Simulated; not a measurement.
## MP2, SCS-MP2 and SOS-MP2 from spin components

System: C2H5O2 (SMILES COC=[OH+]), charge +1, singlet, at a GFN2-xTB geometry. Level: MP2/def2-SVP. Sums are taken with unrounded values, so a last digit can differ.

Input for the program:
Input:
```yaml
crystal:
  periodic: [false, false, false]
  atoms:
    - {symbol: C, position_ang: [-0.88185762, 0.00899774, -0.07418618]}
    - {symbol: O, position_ang: [-0.71974313, -1.14547322, 0.45674714]}
    - {symbol: O, position_ang: [0.05802829, 0.77784465, -0.34442084]}
    - {symbol: H, position_ang: [-1.87588460, 0.39555666, -0.32671543]}
    - {symbol: C, position_ang: [1.43664404, 0.47811999, -0.10026343]}
    - {symbol: H, position_ang: [1.82407913, 1.26580014, 0.54905631]}
    - {symbol: H, position_ang: [1.57697924, -0.50273413, 0.35103154]}
    - {symbol: H, position_ang: [1.95211849, 0.54352817, -1.06056024]}
    - {symbol: H, position_ang: [-1.51229206, -1.68382867, 0.63527512]}
basis:
  gaussian:
    orbitals: def2-SVP
total_charge: 1
magnetization: {spin_polarized: false}
correlation: {method: mp2}
```

It gave an SCF energy of -227.931149 Eh, a same-spin correlation energy of -0.157008 Eh and an opposite-spin one of -0.470034 Eh.

Work out the MP2, SCS-MP2 (6/5 and 1/3) and SOS-MP2 (1.3 and 0) correlation and total energies.

MP2: -0.470034 + (-0.157008) = -0.627042 Eh, total -228.558191 Eh, as the program printed. SCS-MP2: 1.2 × (-0.470034) + (-0.157008)/3 = -0.616377 Eh, total -228.547526 Eh. SOS-MP2: 1.3 × (-0.470034) = -0.611044 Eh, total -228.542194 Eh. Opposite spins carry 75 % of the MP2 correlation; same-spin pairs are already kept apart by exchange.
